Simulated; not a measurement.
Calculated with an electronic-structure code (gas phase, PBE0-D4/def2-TZVP geometries, no zero-point term in ΔE). CCSD(T)/CBS adds triple-zeta CCSD(T) − MP2 to the extrapolated MP2 energy (def2 sets, frozen cores). Double bonds are as drawn, so ΔE can hold a change between cis and trans. Each species was taken in one conformer, which may not be the lowest. Close contacts that the SMILES don't draw, and that count in the energies: S···Al 2.52 Å in `[CH3][Al]([CH3])[CH2]S`; S···Al 2.50 Å in `[CH3][AlH][CH2]S`.

Consider the formal exchange of groups at a C–Al bond: `[CH3][Al]([CH3])[CH2]S` + `C/N=C/Cl` → `C/N=C(/C)Cl` + `[CH3][AlH][CH2]S`.

| species | MP2/def2-TZVPP energy (Eh) |
| --- | --- |
| `[CH3][Al]([CH3])[CH2]S` | -759.16822 |
| `C/N=C/Cl` | -592.77461 |
| `C/N=C(/C)Cl` | -632.01207 |
| `[CH3][AlH][CH2]S` | -719.92942 |

Problem. Work out ΔE.

Solution. ΔE = (-632.01207) + (-719.92942) − (-759.16822) − (-592.77461) = 0.00134 Eh = +3.5 kJ/mol. CCSD(T)/CBS gives +4.7 kJ/mol.

Largest T1 diagnostic among the species: 0.012.

At CCSD(T), def2-SVP lies −14.1 kJ/mol from the extrapolated value and def2-TZVPP +0.7 kJ/mol. Leaving LDA and LC-ωPBE aside and taking each functional with its dispersion term where it has one, the values, not all of them listed here, spread over 14.7 kJ/mol, from B97M-V to ωB97M-V. LDA lies −10.2 kJ/mol from PBE without D4.

Wall times of runs on species here (8 to 14 atoms): LC-wPBE/def2-TZVPP single point (4 runs), 1.9 to 4.4 s each; CCSD(T)/def2-SVP single point (4 runs), 2.1 to 7.5 s each; PBE0-D4/def2-TZVP relaxation (4 runs), 18 to 55 s each; CCSD(T)/def2-TZVPP single point (4 runs), 41 s to 14 min each. They ran on 2 to 4 threads of various AMD EPYC and Arm Neoverse processors. The hosts were shared with other jobs. The program was a development build.
